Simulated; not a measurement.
Consider the formal exchange of groups at a Ge–C bond: `FC[CH2][GeH3]` + `C=C(F)Cl` → `C=[C](F)[GeH3]` + `FCCCl`.

Computed with an electronic-structure code on PBE0-D4/def2-TZVP structures; ΔE is electronic, products minus reactants. CCSD(T)/CBS adds triple-zeta CCSD(T) − MP2 to the extrapolated MP2 energy (def2 sets, frozen cores). This one scheme is used for every species. DFT in def2-TZVPP. B3LYP here is the variant with VWN-RPA as its local correlation; programs differ in this. For Ge outer-core shells are correlated without core-valence functions, which leaves a few kJ/mol of doubt a bond. Scalar relativity is left out up to krypton. Each species was taken in one conformer, which may not be the lowest.

`FC[CH2][GeH3]`:

Cartesian coordinates in Å:
```
F 0.599 1.899 0.338
C 0.592 0.730 1.086
C -0.452 -0.220 0.560
Ge -0.265 -0.593 -1.364
H 1.595 0.297 1.023
H 0.397 1.016 2.125
H -1.455 0.171 0.746
H -0.370 -1.170 1.097
H -0.707 0.605 -2.214
H 1.205 -0.928 -1.674
H -1.139 -1.808 -1.722
```

`C=C(F)Cl`:

Cartesian coordinates in Å:
```
C -0.665 -0.039 -0.375
C 0.459 0.096 0.298
F 0.728 1.162 1.036
Cl 1.734 -1.041 0.339
H -1.409 0.745 -0.332
H -0.846 -0.923 -0.966
```

`C=[C](F)[GeH3]`:

Cartesian coordinates in Å:
```
C -0.852 -0.822 -1.090
C -0.423 0.279 -0.497
F -0.851 1.481 -0.942
Ge 0.811 0.389 1.013
H -1.541 -0.782 -1.926
H -0.514 -1.788 -0.740
H 2.051 1.193 0.598
H 0.117 1.093 2.187
H 1.203 -1.043 1.398
```

`FCCCl`:

Z-matrix (Å, degrees):
```
C
C 1 1.509
F 1 1.381 2 108.5
H 1 1.093 2 110.9 3 -119.1
H 1 1.093 2 110.9 3 119.1
Cl 2 1.776 1 109.1 3 179.9
H 2 1.089 1 111.1 3 61.0
H 2 1.089 1 111.1 3 -61.2
```

```json
{"level": "r2SCAN-D4", "ΔE (kJ/mol)": "9.5", "difference from CCSD(T)/CBS": "8.0"}
{"level": "B3LYP-D4", "ΔE (kJ/mol)": "3.0", "difference from CCSD(T)/CBS": "1.5"}
{"level": "ωB97M-V", "ΔE (kJ/mol)": "4.5", "difference from CCSD(T)/CBS": "3.0"}
{"level": "B2PLYP", "ΔE (kJ/mol)": "2.2", "difference from CCSD(T)/CBS": "0.7"}
{"level": "PBE", "ΔE (kJ/mol)": "8.9", "difference from CCSD(T)/CBS": "7.4"}
{"level": "r2SCAN", "ΔE (kJ/mol)": "9.3", "difference from CCSD(T)/CBS": "7.8"}
{"level": "B3LYP", "ΔE (kJ/mol)": "1.6", "difference from CCSD(T)/CBS": "0.1"}
{"level": "HF/def2-TZVPP", "ΔE (kJ/mol)": "-9.7", "difference from CCSD(T)/CBS": "-11.2"}
{"level": "MP2/def2-TZVPP", "ΔE (kJ/mol)": "6.8", "difference from CCSD(T)/CBS": "5.3"}
{"level": "SCS-MP2/def2-TZVPP", "ΔE (kJ/mol)": "2.5", "difference from CCSD(T)/CBS": "1.0"}
{"level": "CCSD/def2-TZVPP", "ΔE (kJ/mol)": "1.5", "difference from CCSD(T)/CBS": "0.0"}
{"level": "CCSD(T)/def2-TZVPP", "ΔE (kJ/mol)": "2.9", "difference from CCSD(T)/CBS": "1.4"}
{"level": "MP2/def2-QZVPP", "ΔE (kJ/mol)": "5.9", "difference from CCSD(T)/CBS": "4.4"}
{"level": "HF/CBS(def2)", "ΔE (kJ/mol)": "-10.3", "difference from CCSD(T)/CBS": "-11.8"}
{"level": "MP2/CBS(def2)", "ΔE (kJ/mol)": "5.4", "difference from CCSD(T)/CBS": "3.9"}
{"level": "CCSD/CBS(def2)", "ΔE (kJ/mol)": "0.1", "difference from CCSD(T)/CBS": "-1.4"}
{"level": "CCSD(T)/CBS", "ΔE (kJ/mol)": "1.5", "difference from CCSD(T)/CBS": "0"}
```

Largest T1 diagnostic among the species: 0.012.

In def2-TZVPP, CCSD(T) changes the Hartree–Fock value by +12.6 kJ/mol (the triples alone add +1.4 kJ/mol) and MP2 changes it by +16.5 kJ/mol.

CCSD(T)/CBS has its own doubt, a few kJ/mol and more with outer-core shells, so smaller differences from it don't rank the levels.

Wall times of runs on species here (6 to 11 atoms): PBE0-D4/def2-TZVPP single point (4 runs), 2.1 to 3.2 s each on 2 to 4 threads; r2SCAN-D4/def2-TZVPP single point (4 runs), 3.3 to 4.4 s each on 2 to 4 threads; CCSD(T)/def2-QZVPP single point, 8 s on one NVIDIA H100 GPU, with 2 threads; wB97M-V/def2-TZVPP single point (4 runs), 8 to 12 s each on 2 to 4 threads; PBE0-D4/def2-TZVP relaxation (4 runs), 15 to 66 s each on 2 to 4 threads; PBE0-D4/def2-TZVP vibrational analysis (3 runs), 73 s to 2 min each on 2 to 4 threads. They ran on various AMD EPYC and Arm Neoverse processors (where recorded). Some hosts and some GPUs were shared, and the program was a development build.
